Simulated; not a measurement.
All-electron atom: Ac IV in [Hg] 6p5 7p1 (not the ground configuration). Calculated with a radial shooting solver on a logarithmic mesh with Libxc functionals: non-relativistic Kohn-Sham, BLYP, spin-polarised, spherical densities, point nucleus; open shells are filled with parallel spins first (spin-orbit coupling, left out, can overturn this in heavy ions); relativity is left out, which matters for an element this heavy.

Unscreened Slater integrals over Kohn-Sham orbitals (cm^-1). They are taken over the spin-up orbitals.

\begin{tabular}{lr}
integral & value \\ \hline
F0(7p,7p) & 47673 \\
F2(7p,7p) & 26575 \\
F0(7p,6p) & 58280 \\
F2(7p,6p) & 18261 \\
G0(7p,6p) & 3316.1 \\
G2(7p,6p) & 4813.9 \\
F0(7p,6s) & 59104 \\
G1(7p,6s) & 5364.4 \\
F0(7p,5d) & 62532 \\
F2(7p,5d) & 9562.6 \\
G1(7p,5d) & 2016.9 \\
G3(7p,5d) & 2132.1 \\
F0(6p,6p) & 101720 \\
F2(6p,6p) & 56158 \\
F0(6p,6s) & 106580 \\
G1(6p,6s) & 73479 \\
F0(6p,5d) & 123820 \\
F2(6p,5d) & 40793 \\
G1(6p,5d) & 11325 \\
G3(6p,5d) & 11191 \\
F0(6s,6s) & 112510 \\
F0(6s,5d) & 134670 \\
G2(6s,5d) & 16198 \\
F0(5d,5d) & 207670 \\
F2(5d,5d) & 110440 \\
F4(5d,5d) & 75169 \\
\end{tabular}

Derived for the open shells (J is the average intra-shell exchange parameter used in DFT+U). 6p: J = F2/5 = 11230 cm^-1. 7p: J = F2/5 = 5315 cm^-1.

Timing: the run behind this took 0.48 s of wall time on one thread (processor not recorded).
